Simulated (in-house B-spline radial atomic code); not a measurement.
Whole-atom quantities along the 49-electron series, configuration 1s2 2s2 2p6 3s2 3p6 3d10 4s2 4p6 4d10 4f5/2(3). Breit and QED terms are first order and not part of the total energy; the density at the nucleus is averaged over the nuclear charge. Computed with an all-electron radial atomic-structure program (B-spline basis): Dirac-Hartree-Fock, jj configuration that fills j = l - 1/2 first, finite nuclei.

For ions that NIST doesn't list, the configuration is carried over from the isoelectronic series.

| ion | Z | E/Z² (Eh) | Σ<r²> (bohr²) | n(0)/Z³ (bohr⁻³) | Lamb diamagnetic shielding (ppm) | repulsion over attraction | Breit energy (eV) | vacuum polarisation (eV) |
| --- | --- | --- | --- | --- | --- | --- | --- | --- |
| Fm51+ | 100 | -3.3097 | 2.2501 | 10.439 | 14727.2 | 0.082203 | 1328.02 | -360.36 |
| Md52+ | 101 | -3.3265 | 2.1851 | 11.019 | 14998.4 | 0.081096 | 1377.67 | -384.13 |
| No53+ | 102 | -3.3435 | 2.1227 | 11.638 | 15275.9 | 0.079995 | 1428.92 | -409.55 |
| Lr54+ | 103 | -3.3607 | 2.0627 | 12.238 | 15559.4 | 0.078906 | 1481.74 | -436.47 |
| Rf55+ | 104 | -3.3781 | 2.0051 | 12.942 | 15850.7 | 0.077819 | 1536.32 | -465.55 |
| Db56+ | 105 | -3.3958 | 1.9497 | 13.696 | 16149.5 | 0.076738 | 1592.68 | -496.7 |
| Sg57+ | 106 | -3.4137 | 1.8963 | 14.504 | 16456.3 | 0.075662 | 1650.88 | -530.09 |
| Bh58+ | 107 | -3.4319 | 1.845 | 15.37 | 16771.5 | 0.074591 | 1710.99 | -565.89 |
| Hs59+ | 108 | -3.4504 | 1.7955 | 16.33 | 17096.1 | 0.073522 | 1773.14 | -604.48 |
| Mt60+ | 109 | -3.4691 | 1.7478 | 17.215 | 17428 | 0.072466 | 1837.2 | -645.09 |
| Ds61+ | 110 | -3.4881 | 1.7018 | 18.209 | 17770.3 | 0.071411 | 1903.48 | -688.92 |
| Rg62+ | 111 | -3.5075 | 1.6574 | 19.366 | 18124.5 | 0.070353 | 1972.12 | -736.56 |
| Cn63+ | 112 | -3.5273 | 1.6146 | 20.552 | 18489.1 | 0.069301 | 2043.08 | -787.43 |
| Fl65+ | 114 | -3.5679 | 1.5333 | 23.213 | 19254.8 | 0.067203 | 2192.58 | -901.17 |
| Mc66+ | 115 | -3.589 | 1.4947 | 24.76 | 19658.5 | 0.066152 | 2271.45 | -965.13 |
| Lv67+ | 116 | -3.6104 | 1.4574 | 26.346 | 20075.3 | 0.065106 | 2353.1 | -1033.53 |
| Ts68+ | 117 | -3.6323 | 1.4213 | 28.113 | 20508.3 | 0.064058 | 2437.87 | -1107.74 |
| Og69+ | 118 | -3.6547 | 1.3864 | 30.02 | 20957.7 | 0.063009 | 2525.84 | -1187.89 |

Q: With what power of Z does the column «vacuum polarisation (eV)» change over this range?

A: A fit of the logarithm of its size against log Z from Z = 100 to 118 has slope 7.20.

Run times: 18 timed runs behind this took 0.41 to 1.5 s of wall time each (median 0.64 s), on one thread (processor not recorded).
